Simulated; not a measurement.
Reaction (cleavage of the Al–B bond): `[CH3][Al]([Cl])[BH]O` + HCl → `[CH3][Al]([Cl])[Cl]` + `BO`

Program: an electronic-structure code. Geometries: PBE0-D4/def2-TZVP. ΔE: electronic, gas phase. CCSD(T)/CBS adds triple-zeta CCSD(T) − MP2 to the extrapolated MP2 energy (def2 sets, frozen cores). This one scheme is used for every species. DFT in def2-TZVPP. One conformer a species, not always the lowest.

| level | ΔE (eV) |
| --- | --- |
| r2SCAN-D4 | -2.15 |
| ωB97X-V | -2.09 |
| r2SCAN | -2.15 |
| MP2/def2-TZVPP | -2.20 |
| SCS-MP2/def2-TZVPP | -2.17 |
| CCSD/def2-TZVPP | -2.09 |
| HF/def2-QZVPP | -2.28 |
| SCS-MP2/def2-QZVPP | -2.19 |

What does CCSD(T)/CBS give? (Estimate.)

The calculation gave: -2.11 eV. The listed levels differ from it by -0.04, 0.02, -0.04, -0.09, -0.06, 0.02, -0.17, -0.08 eV.

Largest T1 diagnostic among the species: 0.014.

From PBE to PBE0 (25 % exact exchange), in def2-TZVPP and without D4, ΔE moves by −0.08 eV. In def2-TZVPP, CCSD(T) changes the Hartree–Fock value by +0.21 eV (the triples alone add +0.02 eV) and MP2 changes it by +0.08 eV.

CCSD(T)/CBS has its own doubt, a few kJ/mol and more with outer-core shells, so smaller differences from it don't rank the levels.

Wall times of runs on species here (2 to 10 atoms): PBE0-D4/def2-TZVPP single point (4 runs), 0.2 to 2.7 s each on 2 to 4 threads; CCSD(T)/def2-QZVPP single point (2 runs), 0.95 to 37 s each on 2 threads. They ran on Arm Neoverse V1 or Arm Neoverse V2 (where recorded). Some hosts were shared, so the times are rough. The program was a development build.
